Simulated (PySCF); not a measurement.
Members of one series of related molecules.

All values: PBE0/pcSseg-1 (PySCF) at GFN2-xTB geometries, gas phase, one conformer each.

Question: Rank by LUMO energy, lowest first.
A. `C=CC1=CC(S[SiH3])=NN1`
B. `C=CCC1=CC(S[SiH3])=NN1`
C. `C=Cc1cc(S[SiH2][SiH3])n[nH]1`

Answer: C (-1.29 eV), A (-1.17 eV), B (-0.21 eV).

Question: Rank by dipole moment, highest first.
A. `[CH2:1]=[CH:2][c:3]1[cH:4][c:5]([S:6][SiH3:7])[n:8][nH:9]1` with C1–C2–C3–C4 0°, C4–C5–S6–Si7 180°
B. `[CH2:1]=[CH:2][CH2:3][c:4]1[cH:5][c:6]([S:7][SiH3:8])[n:9][nH:10]1` with C1–C2–C3–C4 117°, C2–C3–C4–C5 119°, C5–C6–S7–Si8 -179°
C. `[CH2:1]=[CH:2][c:3]1[cH:4][c:5]([S:6][SiH2:7][CH3:8])[n:9][nH:10]1` with C1–C2–C3–C4 178°, C4–C5–S6–Si7 -179°, C5–S6–Si7–C8 179°

Answer: B (4.00 D), A (3.66 D), C (2.63 D).

Question: Rank by the lowest Hirshfeld charge on any atom, lowest value first.
A. `C=Cc1cc(S[SiH3])n[nH]1`
B. `C=Cc1cc(S[SiH2]C)n[nH]1`
C. `C=Cc1cc(S[SiH2][SiH3])n[nH]1`

Answer: B (-0.216 e), A (-0.121 e), C (-0.107 e).

All values together:

```json
{"SMILES": "C=Cc1cc(S[SiH3])n[nH]1", "change": "parent", "formula": "C5H8N2SSi", "μ (D)": "3.66", "HOMO (eV)": "-6.35", "LUMO (eV)": "-1.17", "lowest IAO charge (e)": "-0.298 (C)", "highest IAO charge (e)": "+0.565 (Si)", "lowest Hirshfeld charge (e)": "-0.121 (N)", "highest Hirshfeld charge (e)": "+0.274 (Si)"}
{"SMILES": "C=Cc1cc(S[SiH2][SiH3])n[nH]1", "change": "SiH2 inserted into a S-Si bond", "formula": "C5H10N2SSi2", "μ (D)": "3.87", "HOMO (eV)": "-6.41", "LUMO (eV)": "-1.29", "lowest IAO charge (e)": "-0.295 (C)", "highest IAO charge (e)": "+0.408 (Si)", "lowest Hirshfeld charge (e)": "-0.107 (N)", "highest Hirshfeld charge (e)": "+0.214 (Si)"}
{"SMILES": "C=Cc1cc(S[SiH2]C)n[nH]1", "change": "H on Si replaced by CH3", "formula": "C6H10N2SSi", "μ (D)": "2.63", "HOMO (eV)": "-6.24", "LUMO (eV)": "-1.17", "lowest IAO charge (e)": "-0.726 (C)", "highest IAO charge (e)": "+0.724 (Si)", "lowest Hirshfeld charge (e)": "-0.216 (C)", "highest Hirshfeld charge (e)": "+0.311 (Si)"}
{"SMILES": "C=CCc1cc(S[SiH3])n[nH]1", "change": "CH2 inserted into a C-C bond", "formula": "C6H10N2SSi", "μ (D)": "4.00", "HOMO (eV)": "-6.26", "LUMO (eV)": "-0.21", "lowest IAO charge (e)": "-0.326 (C)", "highest IAO charge (e)": "+0.565 (Si)", "lowest Hirshfeld charge (e)": "-0.124 (N)", "highest Hirshfeld charge (e)": "+0.272 (Si)"}
```

Conformers: `[CH2:1]=[CH:2][c:3]1[cH:4][c:5]([S:6][SiH3:7])[n:8][nH:9]1` with C1–C2–C3–C4 0°, C4–C5–S6–Si7 180°; `[CH2:1]=[CH:2][c:3]1[cH:4][c:5]([S:6][SiH2:7][SiH3:8])[n:9][nH:10]1` with C1–C2–C3–C4 1°, C4–C5–S6–Si7 179°, C5–S6–Si7–Si8 -54°; `[CH2:1]=[CH:2][c:3]1[cH:4][c:5]([S:6][SiH2:7][CH3:8])[n:9][nH:10]1` with C1–C2–C3–C4 178°, C4–C5–S6–Si7 -179°, C5–S6–Si7–C8 179°; `[CH2:1]=[CH:2][CH2:3][c:4]1[cH:5][c:6]([S:7][SiH3:8])[n:9][nH:10]1` with C1–C2–C3–C4 117°, C2–C3–C4–C5 119°, C5–C6–S7–Si8 -179°.

Give the shifts from the parent, `C=Cc1cc(S[SiH3])n[nH]1`.

| SMILES | change in μ (D) | change in HOMO (eV) | change in LUMO (eV) |
| --- | --- | --- | --- |
| C=Cc1cc(S[SiH2][SiH3])n[nH]1 | +0.21 | -0.06 | -0.12 |
| C=Cc1cc(S[SiH2]C)n[nH]1 | -1.03 | +0.11 | 0.00 |
| C=CCc1cc(S[SiH3])n[nH]1 | +0.34 | +0.09 | +0.96 |

Timing: 4 timed runs behind this (PBE0/pcSseg-1 NMR shielding; inputs of 17 to 20 atoms) took 1.8 to 3.1 min of wall time each, on one thread of Intel Xeon at 2.5 GHz. The hosts were shared, so the times are rough.
